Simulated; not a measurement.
`C/C=N\C[TeH]` + `C#CC` → `C#CC[TeH]` + `C/C=N/C`  (formal exchange of groups at a Te–C bond)

Calculated with an electronic-structure code (gas phase, PBE0-D4/def2-TZVP geometries, no zero-point term in ΔE). CCSD(T)/CBS is the MP2 limit (def2-TZVPP, def2-QZVPP) plus CCSD(T) − MP2 in def2-TZVPP, frozen cores. This one scheme is used for every species. Double bonds are as drawn, so ΔE can hold a change between cis and trans. Elements past krypton have def2 core potentials. For Te outer-core shells are correlated without core-valence functions, which leaves a few kJ/mol of doubt a bond. Each species was taken in one conformer, which may not be the lowest.

| species | CCSD(T)/CBS(def2) energy (Eh) |
| --- | --- |
| `C/C=N\C[TeH]` | -440.76123 |
| `C#CC` | -116.49627 |
| `C#CC[TeH]` | -384.20943 |
| `C/C=N/C` | -173.04842 |

Task: Work out ΔE.

Result: ΔE = (-384.20943) + (-173.04842) − (-440.76123) − (-116.49627) = -0.00035 Eh = -0.9 kJ/mol.

Largest T1 diagnostic among the species: 0.012.

The D4 term adds +6.3 kJ/mol with B3LYP and +3.5 kJ/mol with PBE0; it sums over pairs of atoms, weighted by their polarisabilities, and B3LYP, whose exchange is more repulsive, gets the larger term. In def2-TZVPP, CCSD(T) changes the Hartree–Fock value by +11.6 kJ/mol (the triples alone add +2.3 kJ/mol) and MP2 changes it by +13.1 kJ/mol.

B3LYP here is the variant with VWN-RPA as its local correlation; programs differ in this.

Wall times of runs on species here (7 to 12 atoms): PBE0-D4/def2-TZVPP single point (4 runs), 0.75 to 21 s each; PBE0-D4/def2-TZVP relaxation (4 runs), 4.9 s to 2.8 min each; PBE0-D4/def2-TZVP vibrational analysis (3 runs), 21 s to 2.5 min each; CCSD(T)/def2-TZVPP single point (4 runs), 7 s to 15 min each. They ran on 2 to 4 threads of various AMD EPYC and Arm Neoverse processors. The hosts were shared with other jobs. The program was a development build.
